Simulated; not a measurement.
Initial-state core-level shifts of neutral rutherfordium when its valence configuration changes from [Rn] 5f14 6d2 7s2. All-electron calculation, scalar-relativistic Kohn-Sham, PBE, spin-polarised, spherical densities, point nucleus; open shells are filled with parallel spins first (spin-orbit coupling, left out, can overturn this in heavy ions). Program: a radial shooting solver on a logarithmic mesh with Libxc functionals. Shifts are changes of the shell-averaged eigenvalues in eV (positive: less bound).

valence                3s       4s       4f       6s
5f14 7s2 7p2       -5.980   -5.975   -5.973   -6.123
5f14 6d2 7p2       -3.355   -3.362   -3.361   -3.375
5f14 6d1 7s2 7p1   -2.901   -2.900   -2.900   -2.977
5f13 6d3 7s2       -6.827   -6.745   -6.770   -3.889
5f14 7s1 7p3       -7.465   -7.464   -7.461   -7.620
5f12 6d4 7s2      -13.888  -13.693  -13.743   -7.616
5f12 7s1 7p5      -29.725  -29.480  -29.516  -23.230
5f11 6d4 7s2 7p1  -24.826  -24.477  -24.549  -14.833
5f11 6d4 7p3      -28.056  -27.716  -27.786  -18.033

Timing: 10 timed runs behind this took 0.52 to 0.56 s of wall time each (median 0.54 s), on one thread (processor not recorded).
